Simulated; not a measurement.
Stretching the In1–H2 bond in H3In (SMILES [InH3]) (multiplicity 1 held, fragments rigid). Energies count from the point at 1.731 Å.
Geometry at that point (charge 0, multiplicity 1):
```xyz
4

In     0.0000     0.0000     0.0000
H      0.6866    -0.4744     1.5160
H     -0.3914     1.6604    -0.2909
H     -0.2953    -1.1861    -1.2251
```

Restricted levels (R-, RO-) in cc, def2 and unpolarised 6-31G sets keep to the state of the molecule at rest. Unrestricted levels (U-) break spin symmetry where that is lower. Curves can end on different states.

Cores are frozen in the correlated methods. Filled d and f shells under p-block atoms count as core.

Run with an electronic-structure code (Gaussian basis) for Hartree–Fock, density functionals and correlated methods. Each number belongs to the level named beside it. In def2 rows elements past Kr take small-core potentials, without spin–orbit coupling.

Q: One of these levels gives 232.9 kJ/mol for the energy at R = 5.538 Å. Which?
A. R-CCSD(T)/def2-TZVPP
B. R-PBE/def2-TZVPP
C. R-HF/def2-TZVPP
D. U-HF/def2-TZVPP

A: D, U-HF/def2-TZVPP. The others give 600.3 (R-HF/def2-TZVPP), 398.5 (R-PBE/def2-TZVPP), 274.9 (R-CCSD(T)/def2-TZVPP). At this stretch restricted CCSD(T) has broken down and falls below U-CCSD(T) in the same basis: its value reflects a failure of the method and is not the bond's true energy.

Doubts at one or more of the structures used: a restricted determinant that unrestricted orbitals would lower (R-HF/def2-TZVPP, R-PBE/def2-TZVPP, R-CCSD(T)/def2-TZVPP); a spin-contaminated determinant (U-HF/def2-TZVPP); other coupled-cluster roots lie near (R-CCSD(T)/def2-TZVPP); T1 above 0.05 (R-CCSD(T)/def2-TZVPP).

The program is a quantum-chemistry and plane-wave code.
